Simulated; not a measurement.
Reaction (redistribution): `[SiH3][SnH2][SiH3]` + `[NH2][Zn][O]CF` → `F[CH2][SnH2][SiH3]` + `[NH2][Zn][O][SiH3]`

Gas-phase electronic energies from the program, PBE0-D4/def2-TZVP geometries. CCSD(T)/CBS is the MP2 limit (def2-TZVPP, def2-QZVPP) plus CCSD(T) − MP2 in def2-TZVPP, frozen cores. DFT in def2-TZVPP. B3LYP here is the variant with VWN-RPA as its local correlation; programs differ in this. def2 core potentials past Kr. For Sn outer-core shells are correlated without core-valence functions, which leaves a few kJ/mol of doubt a bond. Scalar relativity is left out up to krypton. One conformer a species, not always the lowest.

Question: Is it downhill or uphill in electronic energy at CCSD(T)/CBS, and by how much? (Estimate.)

Answer: Computed: Downhill: ΔE = -73.0 kJ/mol.

Question: What do these levels give: B3LYP-D4, MP2/def2-TZVPP, CCSD/def2-TZVPP, CCSD(T)/def2-TZVPP, MP2/def2-QZVPP, CCSD/CBS(def2)? (Estimate.)

Answer: The calculation gave: B3LYP-D4 -68.1, MP2/def2-TZVPP -79.2, CCSD/def2-TZVPP -72.4, CCSD(T)/def2-TZVPP -70.2, MP2/def2-QZVPP -81.8, CCSD/CBS(def2) -75.2 kJ/mol.

Largest T1 diagnostic among the species: 0.015.

From PBE to PBE0 (25 % exact exchange), in def2-TZVPP and without D4, ΔE moves by −3.1 kJ/mol.

Wall-clock times of runs on species here (9 to 11 atoms): PBE0-D4/def2-TZVPP single point (4 runs), 2 to 4.4 s each on 2 to 4 threads; CCSD(T)/def2-TZVPP single point (2 runs), 67 s to 4.2 min each on 4 threads. They ran on AMD EPYC 7R13 or Arm Neoverse V1 (where recorded). Some hosts were shared with other jobs. The program was a development build.
